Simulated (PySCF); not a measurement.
Isomers of C5H12OSSi.

All values: PBE0/pcSseg-1 (PySCF) at GFN2-xTB geometries, gas phase, one conformer each.

Task: Rank by the highest IAO charge on any atom, lowest value first.
A. `[CH3:1][CH2:2]/[CH:3]=[CH:4]\[CH2:5][O:6][SiH2:7][SH:8]` with C1–C2–C3–C4 -137°, C3–C4–C5–O6 144°, C4–C5–O6–Si7 -135°, C5–O6–Si7–S8 30°, O6–Si7–S8–H 178°
B. `[CH3:1][CH2:2]/[CH:3]=[CH:4]\[Si@@H:5]([OH:6])[S:7][CH3:8]` with C1–C2–C3–C4 102°, C3–C4–Si5–O6 -58°, C4–Si5–O6–H 149°, C4–Si5–S7–C8 52°
C. `[CH3:1][O:2][C@@H:3]1[C@H:4]([CH3:5])[Si@H:6]1[S:7][CH3:8]` with C1–O2–C3–C4 160°, C4–Si6–S7–C8 -81°
D. `[CH2:1]=[C:2]([CH3:3])[CH2:4][Si@@H:5]([SH:6])[O:7][CH3:8]` with C1–C2–C4–Si5 -94°, C2–C4–Si5–S6 57°, C4–Si5–S6–H -33°, C4–Si5–O7–C8 -168°
E. `[CH3:1][CH2:2][Si:3]1([O:4][CH3:5])[CH2:6][S:7][CH2:8]1` with C1–C2–Si3–O4 -169°, C2–Si3–O4–C5 -37°, C2–Si3–C6–S7 103°, Si3–C6–S7–C8 11°, C6–S7–C8–Si3 -11°, C2–Si3–C8–S7 -106°
F. `[CH2:1]=[CH:2][CH2:3][Si@:4]([OH:5])([SH:6])[CH2:7][CH3:8]` with C1–C2–C3–Si4 100°, C2–C3–Si4–O5 64°, C3–Si4–O5–H -167°, C3–Si4–S6–H 28°, C3–Si4–C7–C8 -62°

Result: C (+0.613 e), A (+0.967 e), B (+1.058 e), D (+1.078 e), F (+1.178 e), E (+1.270 e).

Task: Rank by dipole moment, highest first.
A. `[CH3:1][CH2:2][Si:3]1([O:4][CH3:5])[CH2:6][S:7][CH2:8]1` with C1–C2–Si3–O4 -169°, C2–Si3–O4–C5 -37°, C2–Si3–C6–S7 103°, Si3–C6–S7–C8 11°, C6–S7–C8–Si3 -11°, C2–Si3–C8–S7 -106°
B. `[CH2:1]=[CH:2][CH2:3][Si@:4]([OH:5])([SH:6])[CH2:7][CH3:8]` with C1–C2–C3–Si4 100°, C2–C3–Si4–O5 64°, C3–Si4–O5–H -167°, C3–Si4–S6–H 28°, C3–Si4–C7–C8 -62°
C. `[SiH3:1][S:2][C@@H:3]1[CH2:4][CH2:5][CH2:6][CH2:7][O:8]1` with Si1–S2–C3–C4 98°, S2–C3–C4–C5 -173°, C3–C4–C5–C6 54°, C4–C5–C6–C7 -55°, C5–C6–C7–O8 58°
D. `[CH3:1][CH2:2]/[CH:3]=[CH:4]\[CH2:5][O:6][SiH2:7][SH:8]` with C1–C2–C3–C4 -137°, C3–C4–C5–O6 144°, C4–C5–O6–Si7 -135°, C5–O6–Si7–S8 30°, O6–Si7–S8–H 178°
E. `[CH3:1][C:2](=[S:3])[CH2:4][CH2:5][CH2:6][SiH2:7][OH:8]` with C1–C2–C4–C5 169°, C2–C4–C5–C6 180°, C4–C5–C6–Si7 177°, C5–C6–Si7–O8 -63°, C6–Si7–O8–H 177°
F. `[CH2:1]=[CH:2][Si@@H:3]([SH:4])[O:5][CH2:6][CH2:7][CH3:8]` with C1–C2–Si3–S4 91°, C2–Si3–S4–H -53°, C2–Si3–O5–C6 -144°, Si3–O5–C6–C7 -88°, O5–C6–C7–C8 77°

Result: A (3.66 D), C (3.38 D), E (2.38 D), B (1.47 D), F (0.81 D), D (0.64 D).

Task: Rank by HOMO energy, highest first.
A. `[SiH3:1][S:2][C@@H:3]1[CH2:4][CH2:5][CH2:6][CH2:7][O:8]1` with Si1–S2–C3–C4 98°, S2–C3–C4–C5 -173°, C3–C4–C5–C6 54°, C4–C5–C6–C7 -55°, C5–C6–C7–O8 58°
B. `[CH2:1]=[CH:2][CH2:3][Si@:4]([OH:5])([SH:6])[CH2:7][CH3:8]` with C1–C2–C3–Si4 100°, C2–C3–Si4–O5 64°, C3–Si4–O5–H -167°, C3–Si4–S6–H 28°, C3–Si4–C7–C8 -62°
C. `[CH3:1][CH2:2][Si:3]1([O:4][CH3:5])[CH2:6][S:7][CH2:8]1` with C1–C2–Si3–O4 -169°, C2–Si3–O4–C5 -37°, C2–Si3–C6–S7 103°, Si3–C6–S7–C8 11°, C6–S7–C8–Si3 -11°, C2–Si3–C8–S7 -106°
D. `[CH2:1]=[C:2]([CH3:3])[CH2:4][Si@@H:5]([SH:6])[O:7][CH3:8]` with C1–C2–C4–Si5 -94°, C2–C4–Si5–S6 57°, C4–Si5–S6–H -33°, C4–Si5–O7–C8 -168°
E. `[CH3:1][O:2][C@@H:3]1[C@H:4]([CH3:5])[Si@H:6]1[S:7][CH3:8]` with C1–O2–C3–C4 160°, C4–Si6–S7–C8 -81°

Result: C (-6.05 eV), E (-6.21 eV), A (-6.64 eV), D (-7.00 eV), B (-7.14 eV).

All values together:

```json
{"SMILES": "C=C(C)C[Si@@H](S)OC", "μ (D)": "1.44", "HOMO (eV)": "-7.00", "LUMO (eV)": "0.00", "lowest IAO charge (e)": "-0.634 (O)", "highest IAO charge (e)": "+1.078 (Si)", "lowest Hirshfeld charge (e)": "-0.225 (O)", "highest Hirshfeld charge (e)": "+0.392 (Si)"}
{"SMILES": "CCSCCC(=O)[SiH3]", "μ (D)": "1.78", "HOMO (eV)": "-6.27", "LUMO (eV)": "-1.29", "lowest IAO charge (e)": "-0.417 (C)", "highest IAO charge (e)": "+0.540 (Si)", "lowest Hirshfeld charge (e)": "-0.196 (O)", "highest Hirshfeld charge (e)": "+0.312 (Si)"}
{"SMILES": "CC(=S)CCC[SiH2]O", "μ (D)": "2.38", "HOMO (eV)": "-6.18", "LUMO (eV)": "-1.77", "lowest IAO charge (e)": "-0.795 (O)", "highest IAO charge (e)": "+1.020 (Si)", "lowest Hirshfeld charge (e)": "-0.306 (O)", "highest Hirshfeld charge (e)": "+0.401 (Si)"}
{"SMILES": "CC/C=C\\CO[SiH2]S", "μ (D)": "0.64", "HOMO (eV)": "-7.25", "LUMO (eV)": "0.18", "lowest IAO charge (e)": "-0.643 (O)", "highest IAO charge (e)": "+0.967 (Si)", "lowest Hirshfeld charge (e)": "-0.220 (O)", "highest Hirshfeld charge (e)": "+0.383 (Si)"}
{"SMILES": "CC[Si]1(OC)CSC1", "μ (D)": "3.66", "HOMO (eV)": "-6.05", "LUMO (eV)": "0.48", "lowest IAO charge (e)": "-0.662 (C)", "highest IAO charge (e)": "+1.270 (Si)", "lowest Hirshfeld charge (e)": "-0.223 (O)", "highest Hirshfeld charge (e)": "+0.448 (Si)"}
{"SMILES": "CC/C=C\\[Si@@H](O)SC", "μ (D)": "1.11", "HOMO (eV)": "-6.65", "LUMO (eV)": "-0.77", "lowest IAO charge (e)": "-0.787 (O)", "highest IAO charge (e)": "+1.058 (Si)", "lowest Hirshfeld charge (e)": "-0.297 (O)", "highest Hirshfeld charge (e)": "+0.388 (Si)"}
{"SMILES": "[SiH3]S[C@@H]1CCCCO1", "μ (D)": "3.38", "HOMO (eV)": "-6.64", "LUMO (eV)": "0.63", "lowest IAO charge (e)": "-0.385 (O)", "highest IAO charge (e)": "+0.563 (Si)", "lowest Hirshfeld charge (e)": "-0.108 (S)", "highest Hirshfeld charge (e)": "+0.268 (Si)"}
{"SMILES": "C=C[Si@@H](S)OC(C)C", "μ (D)": "0.95", "HOMO (eV)": "-7.13", "LUMO (eV)": "-0.67", "lowest IAO charge (e)": "-0.645 (O)", "highest IAO charge (e)": "+1.081 (Si)", "lowest Hirshfeld charge (e)": "-0.211 (O)", "highest Hirshfeld charge (e)": "+0.391 (Si)"}
{"SMILES": "CO[C@@H]1[C@H](C)[Si@H]1SC", "μ (D)": "0.82", "HOMO (eV)": "-6.21", "LUMO (eV)": "0.03", "lowest IAO charge (e)": "-0.498 (C)", "highest IAO charge (e)": "+0.613 (Si)", "lowest Hirshfeld charge (e)": "-0.122 (O/C)", "highest Hirshfeld charge (e)": "+0.258 (Si)"}
{"SMILES": "C=C[Si@@H](S)OCCC", "μ (D)": "0.81", "HOMO (eV)": "-7.18", "LUMO (eV)": "-0.63", "lowest IAO charge (e)": "-0.638 (O)", "highest IAO charge (e)": "+1.075 (Si)", "lowest Hirshfeld charge (e)": "-0.218 (O)", "highest Hirshfeld charge (e)": "+0.391 (Si)"}
{"SMILES": "CC[C@@H]1CS[C@@H]1O[SiH3]", "μ (D)": "1.35", "HOMO (eV)": "-6.57", "LUMO (eV)": "-0.01", "lowest IAO charge (e)": "-0.621 (O)", "highest IAO charge (e)": "+0.861 (Si)", "lowest Hirshfeld charge (e)": "-0.205 (O)", "highest Hirshfeld charge (e)": "+0.377 (Si)"}
{"SMILES": "C=CC[Si@](O)(S)CC", "μ (D)": "1.47", "HOMO (eV)": "-7.14", "LUMO (eV)": "0.11", "lowest IAO charge (e)": "-0.791 (O)", "highest IAO charge (e)": "+1.178 (Si)", "lowest Hirshfeld charge (e)": "-0.305 (O)", "highest Hirshfeld charge (e)": "+0.420 (Si)"}
```

Conformers: `[CH2:1]=[C:2]([CH3:3])[CH2:4][Si@@H:5]([SH:6])[O:7][CH3:8]` with C1–C2–C4–Si5 -94°, C2–C4–Si5–S6 57°, C4–Si5–S6–H -33°, C4–Si5–O7–C8 -168°; `[CH3:1][CH2:2][S:3][CH2:4][CH2:5][C:6](=[O:7])[SiH3:8]` with C1–C2–S3–C4 -81°, C2–S3–C4–C5 -101°, S3–C4–C5–C6 80°, C4–C5–C6–O7 16°; `[CH3:1][C:2](=[S:3])[CH2:4][CH2:5][CH2:6][SiH2:7][OH:8]` with C1–C2–C4–C5 169°, C2–C4–C5–C6 180°, C4–C5–C6–Si7 177°, C5–C6–Si7–O8 -63°, C6–Si7–O8–H 177°; `[CH3:1][CH2:2]/[CH:3]=[CH:4]\[CH2:5][O:6][SiH2:7][SH:8]` with C1–C2–C3–C4 -137°, C3–C4–C5–O6 144°, C4–C5–O6–Si7 -135°, C5–O6–Si7–S8 30°, O6–Si7–S8–H 178°; `[CH3:1][CH2:2][Si:3]1([O:4][CH3:5])[CH2:6][S:7][CH2:8]1` with C1–C2–Si3–O4 -169°, C2–Si3–O4–C5 -37°, C2–Si3–C6–S7 103°, Si3–C6–S7–C8 11°, C6–S7–C8–Si3 -11°, C2–Si3–C8–S7 -106°; `[CH3:1][CH2:2]/[CH:3]=[CH:4]\[Si@@H:5]([OH:6])[S:7][CH3:8]` with C1–C2–C3–C4 102°, C3–C4–Si5–O6 -58°, C4–Si5–O6–H 149°, C4–Si5–S7–C8 52°; `[SiH3:1][S:2][C@@H:3]1[CH2:4][CH2:5][CH2:6][CH2:7][O:8]1` with Si1–S2–C3–C4 98°, S2–C3–C4–C5 -173°, C3–C4–C5–C6 54°, C4–C5–C6–C7 -55°, C5–C6–C7–O8 58°; `[CH2:1]=[CH:2][Si@@H:3]([SH:4])[O:5][CH:6]([CH3:7])[CH3:8]` with C1–C2–Si3–S4 71°, C2–Si3–S4–H -48°, C2–Si3–O5–C6 -159°, Si3–O5–C6–C7 -125°; `[CH3:1][O:2][C@@H:3]1[C@H:4]([CH3:5])[Si@H:6]1[S:7][CH3:8]` with C1–O2–C3–C4 160°, C4–Si6–S7–C8 -81°; `[CH2:1]=[CH:2][Si@@H:3]([SH:4])[O:5][CH2:6][CH2:7][CH3:8]` with C1–C2–Si3–S4 91°, C2–Si3–S4–H -53°, C2–Si3–O5–C6 -144°, Si3–O5–C6–C7 -88°, O5–C6–C7–C8 77°; `[CH3:1][CH2:2][C@@H:3]1[CH2:4][S:5][C@@H:6]1[O:7][SiH3:8]` with C1–C2–C3–C4 -68°, S5–C6–O7–Si8 61°, C2–C3–C4–S5 -137°, C3–C4–S5–C6 13°, C4–S5–C6–O7 104°, C2–C3–C6–S5 137°; `[CH2:1]=[CH:2][CH2:3][Si@:4]([OH:5])([SH:6])[CH2:7][CH3:8]` with C1–C2–C3–Si4 100°, C2–C3–Si4–O5 64°, C3–Si4–O5–H -167°, C3–Si4–S6–H 28°, C3–Si4–C7–C8 -62°.

Time and hardware: 12 timed runs behind this (PBE0/pcSseg-1 NMR shielding; inputs of 20 atoms) took 25 s to 3.1 min of wall time each (median 87 s), on one thread of various AMD EPYC, Arm Neoverse and Intel Xeon processors (where recorded). Some hosts were shared with other jobs.
